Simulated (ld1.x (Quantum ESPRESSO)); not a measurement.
## Building the ultrasoft potential for plutonium (PBE, scalar-relativistic).

The input file (ld1.x (Quantum ESPRESSO) 7.5):

```
&input
   title='Pu', zed=94., rel=1, dft='PBE', iswitch=3,
   config='[Rn] 5f6 6d0 7s2 7p0',
   nld=4, rlderiv=4.50, eminld=-4.0, emaxld=5.0, deld=0.02
 /
 &inputp
   pseudotype=3, tm=.true., lloc=-1, rcloc=2.60,
   nlcc=.false.,
   which_augfun='PSQ', rmatch_augfun_nc=.true.,
   file_pseudopw='Pu.UPF', file_wfcaegen='ae.wfc', file_wfcncgen='nc.wfc', file_beta='beta', file_chi='chi', file_wfcusgen='us.wfc'
 /
8
7S  1  0   2.00   0.00  2.70  3.75  0.0
7S  1  0   0.00   2.75  2.70  3.75  0.0
6P  2  1   6.00   0.00  2.30  2.80  0.0
7P  3  1   0.00   0.00  2.30  2.80  0.0
6D  3  2   0.00   0.00  3.05  4.15  0.0
6D  3  2   0.00   3.95  3.05  4.15  0.0
5F  4  3   6.00   0.00  1.35  1.40  0.0
5F  4  3   0.00   1.15  1.35  1.40  0.0
 &test
   configts(1)='5f6 6p6 6d0 7s2 7p0'
 /
```

Command:

```bash
ld1.x < Pu.in > Pu.out
```

The program printed (shortened: banner, matrices, multipoles, cross overlaps and the repeated all-electron block are left out):

```
[... start of the log left out ...]
     Q pseudized with Bessel functions
     Expected ecutrho=     331.4555 due to l1=  3   l2=  3

       Warning: n=1, l=0 expected 0 nodes, found 1
       Setting wfc to zero for this iteration
       (This warning will only be printed once per wavefunction)

       Zero norm: self consistency problem; state:  4 (l=  0, j=0.0)

     ------------------- End of pseudopotential generation -------------------

     Computing logarithmic derivative in   4.48382

       Warning: n=2, l=1 expected 0 nodes, found 1
       Setting wfc to zero for this iteration
       (This warning will only be printed once per wavefunction)

       Zero norm: self consistency problem; state:  2 (l=  1, j=0.0)
       Zero norm: self consistency problem; state:  4 (l=  0, j=0.0)

       Warning: n=4, l=3 expected 0 nodes, found 1
       Setting wfc to zero for this iteration
       (This warning will only be printed once per wavefunction)

       Zero norm: self consistency problem; state:  1 (l=  3, j=0.0)
       Zero norm: self consistency problem; state:  2 (l=  1, j=0.0)
       Zero norm: self consistency problem; state:  4 (l=  0, j=0.0)
       Zero norm: self consistency problem; state:  2 (l=  1, j=0.0)
       Zero norm: self consistency problem; state:  4 (l=  0, j=0.0)

 %%%%%%%%%%%%%%%%%%%%%%%%%%%%%%%%%%%%%%%%%%%%%%%%%%%%%%%%%%%%%%%%%%%%%%%%%%%%%%
     Error in routine chargeps (1):
     negative rho
 %%%%%%%%%%%%%%%%%%%%%%%%%%%%%%%%%%%%%%%%%%%%%%%%%%%%%%%%%%%%%%%%%%%%%%%%%%%%%%

     stopping ...
```

The run stopped because the pseudo-density turned negative during the self-consistent test, most likely because a state had been found with a wrong node count and its wave set to zero before.

The run took about 1.8 s on one core of a shared server CPU.
